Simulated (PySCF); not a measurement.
C4H9FSi, SMILES C1[SiH](F)CCC1.

The structure is a stationary point at B3LYP-D3(BJ)/def2-SVP. Other conformers were not sampled.

Two levels are set side by side: PBE/def2-TZVP (PySCF) and PBE0/def2-TZVP (PySCF). Same geometry, gas phase. Differences are taken from unrounded values.

```
quantity                       PBE
---------------------------  -----
orbital gap (eV)              6.58
highest occupied level (eV)  -6.82
lowest empty level (eV)      -0.24
dipole moment (D)             1.90
mean polarisability (bohr³)   71.2
```

These are the PBE values. What does PBE0 give? (The exact figures need the calculation; the answer reports its results.)


| quantity | PBE0 | PBE minus PBE0 |
|---|---|---|
| orbital gap (eV) | 8.76 | -2.18 |
| highest occupied level (eV) | -8.12 | 1.30 |
| lowest empty level (eV) | 0.63 | -0.88 |
| dipole moment (D) | 1.96 | -0.07 |
| mean polarisability (bohr³) | 68.7 | 2.5 |

Without exact exchange PBE keeps part of each electron's self-repulsion, which lifts occupied levels and narrows the gap. Loosely held outer electrons make PBE densities more polarisable. Differences between two approximate levels are no errors against the true value.

Rough cost on one machine, each run with all the roots and properties that it gave: PBE0 against PBE within a factor of 2.
